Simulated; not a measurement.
`[CH3][GeH2][C]#C[SiH](C)F` → 4 C• + F• + Ge• + 9 H• + Si•  (atomization)

Program: an electronic-structure code. Geometries: PBE0-D4/def2-TZVP. ΔE: electronic, gas phase. CBS: MP2 limit from def2 TZ/QZ plus the TZ coupled-cluster correction, frozen cores. This one scheme is used for every species, atoms too. DFT in def2-TZVPP. Open shells (•) are unrestricted, without spin–orbit coupling. Spin–orbit coupling would lower the free atoms: a little for C, F, Si; clearly for Ge. For Ge outer-core shells are correlated without core-valence functions, so the limit isn't a true one: a few kJ/mol of doubt a bond, and 10 to 20 or more in all where bonds break to atoms. Scalar relativity is left out up to krypton.

```tsv
level	ΔE (kcal/mol)
PBE-QIDH	1473.5
BLYP	1449.6
CCSD(T)/def2-SVP	1399.9
MP2/CBS(def2)	1504.3
```

(1) What does CCSD(T)/CBS give? (An estimate is asked.)

Largest T1 diagnostic among the species: 0.012.

Answers

(1) The calculation gave: +1481.0 kcal/mol. The listed levels differ from it by -7.5, -31.4, -81.1, 23.3 kcal/mol.

From BLYP to BHLYP (50 % exact exchange), in def2-TZVPP and without D4, ΔE moves by −20.0 kcal/mol: exact exchange takes away binding that semilocal exchange gives to molecules. In def2-TZVPP, CCSD(T) changes the Hartree–Fock value by +339.1 kcal/mol (the triples alone add +21.0 kcal/mol) and MP2 changes it by +362.4 kcal/mol; breaking electron pairs costs correlation energy, which Hartree–Fock lacks. Leaving LDA and LC-ωPBE aside and taking each functional with its dispersion term where it has one, the values, not all of them listed here, spread over 56.1 kcal/mol, from BHLYP-D4 to PBE-D4. LDA lies +181.0 kcal/mol from PBE without D4, its usual overbinding.

For atomizations the MP2-based limit and the directly extrapolated one differ by several kJ/mol either way, and by 10 to 25 for some Ge, Se and Sn compounds, so smaller differences from it don't rank the levels.

Wall times of runs on species here (16 atoms): PBE-D4/def2-TZVPP single point, 6.5 s; LC-wPBE/def2-TZVPP single point, 6.6 s; PBE0-D4/def2-TZVPP single point, 8.1 s; CCSD(T)/def2-TZVPP single point, 18 s; PBE0-D4/def2-TZVP relaxation, 36 s; PBE0-D4/def2-TZVP vibrational analysis, 5.2 min. They ran on one NVIDIA H100 GPU, with 3 threads (processor not recorded). Some GPUs were shared with other jobs. The program was a development build.
